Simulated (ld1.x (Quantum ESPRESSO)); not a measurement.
## nickel ultrasoft: all-electron and pseudo phase curves

- Element: nickel (Ni)
- Generator: ld1.x (Quantum ESPRESSO) 7.5
- Type: ultrasoft
- Functional: PBE
- Relativity: non-relativistic
- Frozen core: [Ne] 3s2
- Valence charge: 16
- Reference configuration: 3p6 3d8 4s2 4p0
- Partial waves: 4s (bound): rcut 2.30, rcutus 2.80 bohr; 4s channel at 1 Ry: rcut 2.30, rcutus 2.80 bohr; 3p (bound): rcut 1.10, rcutus 1.40 bohr; 4p (bound, empty): rcut 1.10, rcutus 1.40 bohr; 3d (bound): rcut 1.20, rcutus 1.50 bohr; 3d channel at -0.05 Ry: rcut 1.20, rcutus 1.50 bohr
- Local potential: all-electron potential smoothed inside 1.70 bohr (lloc = -1)
- Core correction: a·sin(br)/r model core, default radius (core density twice the valence density)
- Augmentation charge: built from norm-conserving waves at rcut, not smoothed further

The phase is arctan(r·u′/u) with u = r·R(r), unwrapped; energies in Ry, scanned from -7 to 5 Ry. A pole is an energy at which the radial function vanishes at the test radius. The pseudo phase is shifted by a multiple of π to meet the all-electron one at the reference energy, and phase errors are pseudo minus all-electron; the curves can meet again beyond the range given. Levels narrower than the energy grid can be missing from the lists of poles. n/a: not evaluated, since a narrow level or a reset projector energy made the automatic matching unsafe.

```json
{"channel": "s", "radius (bohr)": "3.04", "reference energy (Ry)": "-0.41", "poles, all-electron": "0.47", "poles, pseudo": "0.47, 2.30", "unbroken range about the reference energy with phases within 0.05 rad": "below 1.8", "phase error 1 Ry above the reference energy (rad)": "+0.001"}
{"channel": "p", "radius (bohr)": "3.04", "reference energy (Ry)": "-0.09", "poles, all-electron": "1.27", "poles, pseudo": "1.33, 2.14", "unbroken range about the reference energy with phases within 0.05 rad": "n/a", "phase error 1 Ry above the reference energy (rad)": "n/a"}
{"channel": "d", "radius (bohr)": "3.04", "reference energy (Ry)": "-0.68", "poles, all-electron": "-0.64, 2.79", "poles, pseudo": "-0.64, 2.79", "unbroken range about the reference energy with phases within 0.05 rad": "below 5.0", "phase error 1 Ry above the reference energy (rad)": "-0.000"}
```

A Bessel basis up to 400 Ry misses an occupied level by 0.74 Ry, so cutoffs and ghosts were not judged.

Phases in the s channel:

| E (Ry) | all-electron | pseudo |
| --- | --- | --- |
| -7.00 | 1.441 | 1.441 |
| -6.74 | 1.438 | 1.438 |
| -6.48 | 1.435 | 1.435 |
| -6.22 | 1.432 | 1.432 |
| -5.96 | 1.429 | 1.429 |
| -5.70 | 1.425 | 1.425 |
| -5.44 | 1.421 | 1.421 |
| -5.18 | 1.417 | 1.417 |
| -4.92 | 1.412 | 1.412 |
| -4.66 | 1.407 | 1.407 |
| -4.40 | 1.401 | 1.401 |
| -4.14 | 1.395 | 1.395 |
| -3.88 | 1.388 | 1.388 |
| -3.62 | 1.380 | 1.380 |
| -3.36 | 1.371 | 1.371 |
| -3.10 | 1.360 | 1.360 |
| -2.84 | 1.347 | 1.347 |
| -2.58 | 1.332 | 1.332 |
| -2.32 | 1.312 | 1.313 |
| -2.06 | 1.288 | 1.288 |
| -1.80 | 1.254 | 1.254 |
| -1.54 | 1.206 | 1.206 |
| -1.28 | 1.127 | 1.128 |
| -1.02 | 0.980 | 0.981 |
| -0.76 | 0.616 | 0.617 |
| -0.50 | -0.358 | -0.357 |
| -0.24 | -1.121 | -1.121 |
| 0.02 | -1.389 | -1.389 |
| 0.28 | -1.514 | -1.513 |
| 0.54 | -1.590 | -1.589 |
| 0.80 | -1.646 | -1.646 |
| 1.06 | -1.695 | -1.696 |
| 1.32 | -1.745 | -1.748 |
| 1.58 | -1.801 | -1.812 |
| 1.84 | -1.874 | -1.918 |
| 2.10 | -1.982 | -2.380 |
| 2.36 | -2.170 | -4.841 |
| 2.62 | -2.563 | -5.152 |
| 2.88 | -3.313 | -5.559 |
| 3.14 | -3.952 | -6.377 |
| 3.40 | -4.252 | -7.093 |
| 3.66 | -4.401 | -7.402 |
| 3.92 | -4.489 | -7.551 |
| 4.18 | -4.546 | -7.636 |
| 4.44 | -4.587 | -7.692 |
| 4.70 | -4.619 | -7.733 |
| 4.96 | -4.644 | -7.764 |

The calculation behind this needed 3.6 s of wall time on one thread (processor not recorded).
